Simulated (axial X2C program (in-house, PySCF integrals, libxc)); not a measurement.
## Low determinants of NhH⁻ at the PBE0 level, without spin–orbit coupling

All values were computed with an axial X2C code built on PySCF integrals. Spin-free means the one-electron spin-free X2C Hamiltonian. Basis: Nh dyall-acv3z [15s17p12d9f1g], H dyall-av3z [7s3p2d] (cores contracted in-house); Gaussian nuclei, density fitting, unrestricted open shells. Masses: Nh 286 u (mass number), H 1.008 u.

Search at 1.927 Å (vertical energies from the lowest determinant):

| ΔE (eV) | state | electrons beyond evenly filled partner blocks | electrons in σ, π, δ, φ |
| --- | --- | --- | --- |
| 0.00 | M_S = 1/2, Λ = 1 | π+α | 38 45 24 8 |
| 0.30 | M_S = 1/2, Λ = 0 | σα | 39 44 24 8 |
| 2.13 | M_S = 3/2, Λ = 0 | σα, π+α, π-α | 37 46 24 8 |
| 2.26 | M_S = 1/2, Λ = 2 | δ+α | 38 44 25 8 |
| 2.28 | M_S = 1/2, Λ = 0 | σβ, π+α, π-α | 37 46 24 8 |
| 2.77 | M_S = 3/2, Λ = 1 | 2 × σα, π+α | 38 45 24 8 |
| 2.84 | M_S = 3/2, Λ = 2 | σα, 2 × π+α | 37 46 24 8 |

Lowest determinant, M_S = 1/2, Λ = 1 (beyond evenly filled blocks: π+α): Re = 2.038 Å, ωe = 1127.3 cm⁻¹.

The determinant in row 2 of the search, M_S = 1/2, Λ = 0 (beyond evenly filled blocks: σα), was followed along the bond at PBE0; measured from the minimum of the lowest determinant it gives:

Te = 0.307 eV (2479 cm⁻¹), Re = 2.025 Å, ωe = 1160.4 cm⁻¹.

(1) Compare the bond of the determinant in row 2 with that of the lowest one.

The search compares states at one distance, so a state with another bond length can lie lower; it is not exhaustive and yields mostly the lowest determinant of each block pattern, so other components and higher states of one pattern are missing. These are energies of single determinants, not of spin-adapted states; PBE0 term energies can be off by some tenths of an eV, and the functional has no current term. The lowest determinant need not be the ground state where others lie within half an eV. For an anion, determinants above electron detachment are held by the basis set. Spin–orbit coupling is large for these atoms, so the spin-free order is a model. Row 1 has a positive highest level at its minimum. Row 2 has a positive highest level at its minimum.

Results:

(1) At PBE0 its Re is 0.013 Å shorter and its force constant, which goes as ωe², is 1.06 times that of the lowest determinant. T0 ≈ Te + Δωe/2 = 2479 + (17) = 2496 cm⁻¹.

Cost: 3 timed runs behind this (inputs of 2 atoms) took 9.1 to 64 s of wall time each, on one thread of Arm Neoverse V1. The hosts were shared with other jobs.
